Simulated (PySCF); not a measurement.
All of these have the formula C8H12. Theory: TDDFT PBE0/def2-SVPD, vertical, gas phase, core orbitals frozen in the response (PySCF). Geometries: GFN2-xTB; one conformer of each isolated species. Triplets are in the Tamm–Dancoff approximation.

Problem. Rank by computed lowest singlet excitation energy, highest first.
A. `C(=C1CC1)C1CCC1`
B. `C=C[C@H]1C[C@H]2C[C@H]2C1`
C. `CCC1=CCC=CC1`
D. `C(C)(/C=C\C(=C)C)=C`
E. `C1C(CC1)C(C=C)=C`
F. `CC1C[C@@H](C=CC=1)C`

Solution. B (7.08 eV), A (6.60 eV), C (5.92 eV), E (5.74 eV), D (5.00 eV), F (4.72 eV).

```csv
SMILES,S1 (eV),LUMO (eV),HOMO (eV),α (au),f (S1),S1 mainly
C=C[C@H]1C[C@H]2C[C@H]2C1,7.08,0.45,-7.34,89.3,0.000,H-1→L (97%)
C(=C1CC1)C1CCC1,6.60,0.30,-6.92,94.2,0.000,H-1→L (94%)
CCC1=CCC=CC1,5.92,0.48,-6.56,91.3,0.004,H→L (92%)
C=CC(=C)C1CCC1,5.74,-0.73,-6.70,94.4,0.464,H→L (96%)
C=C(C)/C=C\C(=C)C,5.00,-0.93,-6.65,100.0,0.322,H→L (96%)
CC1=CC=C[C@@H](C)C1,4.72,-0.55,-5.95,92.8,0.161,H→L (98%)
```

H and L stand for HOMO and LUMO.

Cost: 6 timed runs behind this (TDDFT PBE0/def2-SVPD; inputs of 20 atoms) took 36 s to 1.7 min of wall time each (median 56 s), on one thread of various Arm Neoverse and Intel Xeon processors. The hosts were shared, so the times are rough.
